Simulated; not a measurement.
Reactions of `[CH3][Sn][NH2]`.

Gas-phase electronic energies from the program, PBE0-D4/def2-TZVP geometries. CBS: MP2 limit from def2 TZ/QZ plus the TZ coupled-cluster correction, frozen cores. This one scheme is used for every species. Functionals use def2-TZVPP. Elements past krypton have def2 core potentials. For Br, Sn outer-core shells are correlated without core-valence functions, which leaves a few kJ/mol of doubt a bond. Scalar relativity is left out up to krypton. One conformer a species, not always the lowest.

| reaction | PBE0-D4 (eV) |
| --- | --- |
| `[CH3][Sn][NH2]` + `CB(O)F` → `[NH2][Sn][OH]` + `CB(C)F` | 0.51 |
| `[CH3][Sn][NH2]` + HBr → `[NH2][Sn][Br]` + CH₄ | -1.98 |
| `[CH3][Sn][NH2]` + `[SiH3][CH2][AlH][Br]` → `[CH3][Sn][Br]` + `[NH2][AlH][CH2][SiH3]` | -0.38 |
| `[CH3][Sn][NH2]` + `N[Si]Cl` → `[NH2][Sn][NH2]` + `C[Si]Cl` | 0.67 |
| `[CH3][Sn][NH2]` + `[NH2][Al]([F])[SH]` → `[CH3][Sn][F]` + `[NH2][Al]([NH2])[SH]` | 0.42 |
| `[CH3][Sn][NH2]` + `CO[Si]O` → `C[O][Sn][CH3]` + `N[Si]O` | 0.28 |
| `[CH3][Sn][NH2]` + H₂O → `[NH2][Sn][OH]` + CH₄ | -0.95 |
| `[CH3][Sn][NH2]` + NH₃ → `[NH2][Sn][NH2]` + CH₄ | -0.64 |
| `[CH3][Sn][NH2]` + `CC[SiH2]F` → `C[CH2][Sn][CH3]` + `N[SiH2]F` | 0.15 |
| `[CH3][Sn][NH2]` + `FC1(S)C=N1` → `[CH3][Sn][SH]` + `NC1(F)C=N1` | -0.82 |

**Question.** Give the CCSD(T)/CBS values in the same order. (Estimate.)

**Answer.** Computed: 0.48, -1.94, -0.34, 0.66, 0.46, 0.29, -0.97, -0.66, 0.11, -0.72 eV.

Largest T1 diagnostic: 0.017, for `[NH2][Sn][OH]`.

Wall-clock times of runs on species here (2 to 12 atoms): PBE0-D4/def2-TZVPP single point (27 runs), 0.2 to 5.5 s each on 2 to 4 threads; PBE0-D4/def2-TZVP vibrational analysis (26 runs), 0.8 s to 2.4 min each on 2 to 4 threads, plus one NVIDIA H100 GPU for 2 of the runs. They ran on various AMD EPYC and Arm Neoverse processors (where recorded). Some hosts and some GPUs were shared, so the times are rough. The program was a development build.
